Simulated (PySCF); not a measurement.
C₃H₉As, charge +1, multiplicity 2. Atoms are numbered in the order given.

```xyz
13

C     -1.5846     0.9149    -0.2940
As     0.0000     0.0000     0.2714
C      1.5846     0.9149    -0.2940
C      0.0000    -1.8297    -0.2940
H     -1.5996     0.9235    -1.3968
H     -1.5681     1.9449     0.0878
H     -2.4684     0.3855     0.0878
H      1.5996     0.9235    -1.3968
H      2.4684     0.3855     0.0878
H      1.5681     1.9449     0.0878
H      0.0000    -1.8470    -1.3968
H      0.9003    -2.3305     0.0878
H     -0.9003    -2.3305     0.0878
```
Charge +1, spin multiplicity 2.

Coordinates come from a PBE0-D3(BJ)/def2-SVP optimisation. The spin state was assumed, not searched.

These are PySCF with PBE/def2-TZVP values and carry that method's errors.

ESP charges are fitted to the potential on shells at 1.4 to 2.0 van der Waals radii. Atomic charges (e):

```tsv
atom	ESP fit	Löwdin	Mulliken	meta-Löwdin	Mulliken spin
C1	-0.66	-0.44	-0.40	-0.50	0.03
As2	0.68	0.95	0.47	0.91	0.81
C3	-0.66	-0.44	-0.40	-0.50	0.03
C4	-0.63	-0.44	-0.40	-0.50	0.03
H5	0.26	0.16	0.19	0.18	0.04
H6	0.25	0.15	0.20	0.18	0.00
H7	0.25	0.15	0.20	0.18	0.00
H8	0.26	0.16	0.19	0.18	0.04
H9	0.25	0.15	0.20	0.18	0.00
H10	0.25	0.15	0.20	0.18	0.00
H11	0.25	0.16	0.19	0.18	0.04
H12	0.25	0.15	0.20	0.18	0.00
H13	0.25	0.15	0.20	0.18	0.00
```

Q: Give the Mayer and Wiberg (Löwdin basis) orders of the bonds. (The exact figures need the calculation; the answer reports its results.)

A: 
| bond | Mayer | Wiberg |
|---|---|---|
| C1–As2 | 1.00 | 1.30 |
| As2–C3 | 1.00 | 1.30 |
| As2–C4 | 1.00 | 1.30 |
| C1–H5 | 0.91 | 0.89 |
| C1–H6 | 0.93 | 0.90 |
| C1–H7 | 0.93 | 0.90 |
| C3–H8 | 0.91 | 0.89 |
| C3–H9 | 0.93 | 0.90 |
| C3–H10 | 0.93 | 0.90 |
| C4–H11 | 0.91 | 0.89 |
| C4–H12 | 0.93 | 0.90 |
| C4–H13 | 0.93 | 0.90 |
